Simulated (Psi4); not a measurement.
BeCl$_{2}$, singlet, at a GFN2-xTB geometry (such geometries of metal compounds can be far from the true shape).

Here is a job for Psi4.
```
memory 2 GB

molecule mol {
0 1
Be    0.000000    0.000000    0.000000
Cl    0.000000    0.000000    1.762967
Cl   -0.000000   -0.000000   -1.762967
symmetry c1
}

set {
  basis 6-31g
  reference rhf
  puream true
  save_jk true
  tdscf_states [5]
  tdscf_tda true
  d_convergence 1e-8
}

energy('td-scf')
print_variables()
```

Question: What does this run give for the lowest excitation energy found, excitation energies found, total energy, dipole moment?

Answer: 
| Item | Result |
|---|---|
| lowest excitation energy found | 9.45 eV |
| excitation energies found | 9.45, 9.45, 9.60, 9.60, 9.61 eV |
| total energy | -933.7155 Eh |
| dipole moment | 0.00 D |
